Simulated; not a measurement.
Results of a calculation; reference values are marked as such.
Kinetic energies: the exact non-interacting value of the Kohn-Sham orbitals and orbital-free approximations, as 100 (|E| - |E exact|)/|E exact|, negative where the magnitude is too small. Species: Fr [Rn] 7s1; Po+ [Hg] 6p3; Ne [Ne]; No2+ [Rn] 5f14. Code: a radial shooting solver on a logarithmic mesh with Libxc functionals. Model: non-relativistic Kohn-Sham, LDA (Slater exchange, Perdew-Wang correlation), spin-polarised, spherical densities, point nucleus. Every spin shell is full or empty, so the densities are truly spherical. Functionals are evaluated on that one density, not self-consistently.

[
 {"functional": "exact (hartree)", "Fr": "22463.6", "Po+": "20664.5", "Ne": "127.737", "No2+": "32774.5"},
 {"functional": "Thomas-Fermi", "Fr": "-4.48", "Po+": "-4.53", "Ne": "-8.58", "No2+": "-4.26"},
 {"functional": "von Weizsacker", "Fr": "-65.61", "Po+": "-65.20", "Ne": "-29.97", "No2+": "-67.41"},
 {"functional": "TF + vW/9", "Fr": "-0.66", "Po+": "-0.67", "Ne": "-0.80", "No2+": "-0.64"},
 {"functional": "TF + vW/5", "Fr": "+2.40", "Po+": "+2.43", "Ne": "+5.42", "No2+": "+2.26"},
 {"functional": "LC94", "Fr": "+0.04", "Po+": "+0.03", "Ne": "-0.22", "No2+": "+0.04"},
 {"functional": "revAPBEK", "Fr": "+0.19", "Po+": "+0.19", "Ne": "+0.39", "No2+": "+0.17"},
 {"functional": "Perdew 92", "Fr": "-0.65", "Po+": "-0.66", "Ne": "-0.78", "No2+": "-0.63"},
 {"functional": "Thakkar", "Fr": "-0.79", "Po+": "-0.79", "Ne": "-0.26", "No2+": "-0.84"},
 {"functional": "Pearson", "Fr": "-0.80", "Po+": "-0.82", "Ne": "-2.56", "No2+": "-0.76"},
 {"functional": "LKT", "Fr": "+15.41", "Po+": "+15.61", "Ne": "+36.33", "No2+": "+14.52"},
 {"functional": "PG1", "Fr": "+12.00", "Po+": "+12.16", "Ne": "+29.82", "No2+": "+11.29"},
 {"functional": "DePristo-Kress", "Fr": "-0.19", "Po+": "-0.19", "Ne": "-0.44", "No2+": "-0.20"}
]

Time and hardware: 4 timed runs behind this took 0.07 to 0.26 s of wall time each, on one thread (processor not recorded).
